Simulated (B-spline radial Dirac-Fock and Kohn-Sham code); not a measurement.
X-ray scattering factor of Ag¹⁸⁺

System: the Ag¹⁸⁺ ion in the configuration [Ar] 3d10 4s1.

The computed values come from a radial atomic solver: Dirac-Fock orbitals of the configuration average with a finite nucleus. f₀ is the Fourier transform of the spherical electron density, S the Waller-Hartree incoherent function, and s = sin θ/λ.

```csv
s (Å⁻¹),f₀,S
0,29.000,0.000
0.08,28.841,0.169
0.1,28.752,0.262
0.13,28.584,0.436
0.15,28.449,0.573
0.19,28.125,0.894
0.23,27.736,1.268
0.28,27.164,1.793
0.34,26.369,2.483
0.41,25.321,3.338
0.51,23.664,4.609
0.62,21.726,6.037
0.75,19.414,7.736
0.92,16.537,9.893
1.12,13.559,12.196
1.37,10.612,14.646
1.67,8.197,17.037
2.04,6.487,19.330
2.49,5.393,21.395
3.04,4.507,23.216
3.7,3.568,24.751
4.52,2.605,25.990
5.51,1.857,26.868
```

f₀ starts at the number of electrons, 29, and has fallen to half at s ≈ 1.06 Å⁻¹. The sum of ⟨r²⟩ over the electrons is 3.387 bohr².
